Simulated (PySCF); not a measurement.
**Excitation energy of Po by level of theory**

Po [Xe] 4f14 5d10 6s2 6p4 (3P) → Po [Xe] 4f14 5d10 6s1 6p4 7s1 (5P), as a difference of total energies. All numbers are calculated (PySCF 2.14, scalar relativity by spin-free X2C-1e, in aug-cc-pwCVTZ-DK3 with one added diffuse shell each of s, d, f type (12s10p9d6f1g, 138 functions)). Correlated levels: valence: [Xe] 4f14 5d10 frozen; valence and next inner shell: [Kr] 4d10 4f14 frozen. The calculations carry no spin-orbit coupling.

```tsv
method	excitation energy (cm⁻¹)
UHF	123890
LDA	134920
PBE	132220
PBE0	132210
r2SCAN	132890
MP2 (valence)	124250
SCS-MP2 (valence)	125110
MP2 (valence and next inner shell)	129680
SCS-MP2 (valence and next inner shell)	129220
```

Spin-orbit coupling is strong in these open shells (close to jj coupling). The scalar numbers leave it out and a first-order estimate fails, so it can dominate the gap to the real levels.

The upper state lies above the first ionisation limit, where it may autoionise and the basis confines it. A Rydberg-like electron needs more diffuse functions than a valence basis has.

The promoted electron is Rydberg-like, and one or two diffuse shells describe it only roughly, which tends to raise the upper state.
